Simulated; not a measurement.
Species: Pa7+. Configuration: [Kr] 4d10 4f14 5s2 5p5 5d10 6s2 6p5 (not the ground configuration). Calculated with a radial shooting solver on a logarithmic mesh with Libxc functionals: scalar-relativistic Kohn-Sham, PBEsol, spin-polarised, spherical densities, finite nucleus; open shells are filled with parallel spins first (spin-orbit coupling, left out, can overturn this in heavy ions); Fermi nuclear charge, rms radius 5.6995 fm.

Normalised radial functions P(r) = r R(r), r in bohr:

```
   r/bohr * 5p down, o 5d down, + 6s up (the largest magnitude, 1.22, reaches the edge; | marks zero, & curves that meet)
0.0005514                             &+
0.0008493                             &+
 0.001308                             & +
 0.002031                             & +
 0.003129                             o* +
 0.004819                             o* +
 0.007423                             o  &
  0.01153                             o + *
  0.01775                            +|o     *
  0.02735                         +   | o      *
  0.04212                         +   |    o *
  0.06541                           * +         o
   0.1007                 *           |     +   o
   0.1552                        *    |o+
    0.239               o    +        |              *
   0.3712                    o        |+      *
   0.5717    *                        |            +   o
   0.8806   *                  +      |                          o
    1.356      +               *      |            o
    2.106                   +        *| o
    3.244                            +&
    4.997                             &
```

5p down: eigenvalue -290.86 eV, 3 radial nodes at r = 0.0605, 0.173, 0.411 bohr, <r> = 0.759 bohr, 90 % of the charge inside 1.08 bohr. 5d down: eigenvalue -184.74 eV, 2 radial nodes at r = 0.158, 0.434 bohr, <r> = 0.882 bohr, 90 % of the charge inside 1.28 bohr. 6s up: eigenvalue -127.55 eV, 5 radial nodes at r = 0.0157, 0.0644, 0.165, 0.364, 0.788 bohr, <r> = 1.40 bohr, 90 % of the charge inside 1.95 bohr.

The run behind this took 0.27 s (wall time) on one thread (processor not recorded).
